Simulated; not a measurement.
The numbers below are computed, except where a source is named.
P+, configuration [Ne] 3s2 3p2.

Level of theory: Dirac Kohn-Sham, PBE, spin-unpolarised, spherical densities, finite nucleus; open shells fill j = l - 1/2 first; Fermi nuclear charge, rms radius 3.1889 fm (a radial shooting solver on a logarithmic mesh with Libxc functionals).

Energy parts (Ry):
total: -683.09633
kinetic: 685.65061
electron-nucleus: -1619.48984
Hartree: 296.18599
exchange-correlation: -45.44309

Orbitals (lengths in bohr, moments of r in powers of bohr):
orbital,occ.,eigenvalue (Ry),<r>,<r^4>,<1/r>,small-component weight
1s1/2,2,-153.9642,0.1036,0.0005400,14.65,2.83e-03
2s1/2,2,-13.56538,0.5194,0.1898,2.825,4.17e-04
2p1/2,2,-9.97379,0.4835,0.1890,2.723,3.96e-04
2p3/2,4,-9.90632,0.4857,0.1922,2.706,3.94e-04
3s1/2,2,-1.71003,1.821,24.01,0.7506,6.15e-05
3p1/2,2,-1.04671,2.133,50.29,0.6308,4.63e-05
3p3/2,0,-1.04188,2.140,50.89,0.6285,4.61e-05
3d3/2,0,-0.28418,3.803,642.8,0.3386,1.45e-05
3d5/2,0,-0.28410,3.804,643.5,0.3385,1.45e-05

The highest occupied level is 3p1/2 at -14.241 eV. The density falls to 0.001 e/bohr^3 at r = 3.83 bohr.

Cost: the run behind this took 0.07 s (wall time) on one thread (processor not recorded).
